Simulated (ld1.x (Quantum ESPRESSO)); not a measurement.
PBE RRKJ dataset for Te (Z = 52), fully relativistic all-electron reference.

Te, norm-conserving RRKJ (Kleinman–Bylander form), made with ld1.x (Quantum ESPRESSO) 7.5 (PBE, fully relativistic). Core [Kr], reference 4d10 5s2 5p4. Waves: 5s (bound): rc 1.95 bohr; 5p (bound): rc 2.05 bohr; 4d (bound): rc 1.45 bohr. Local part: all-electron potential smoothed inside 1.35 bohr (lloc = -1). Core correction: none.

Open shells are filled in proportion to 2j + 1 (rel_dist='average').

All-electron outer shells of the reference configuration (PBE, scalar-relativistic, ld1.x):

```csv
shell,level (eV),outermost node (bohr),outermost maximum (bohr)
4s,-164.39,0.38,0.70
4p,-114.41,0.38,0.74
4d,-41.65,0.36,0.81
5s,-15.11,0.91,1.80
5p,-5.95,1.00,2.17
```

Does the generator finish with these settings?

No. ld1.x (Quantum ESPRESSO) 7.5 stopped with "compute_phi: phi has nodes before r_c": the RRKJ expansion in Bessel functions gave a pseudo-wave with a node inside its radius. Before that it printed "This function has    1 nodes for 0 < r <    1.962".

Timing: the run behind this lasted 0.13 s of wall time on one thread (processor not recorded).
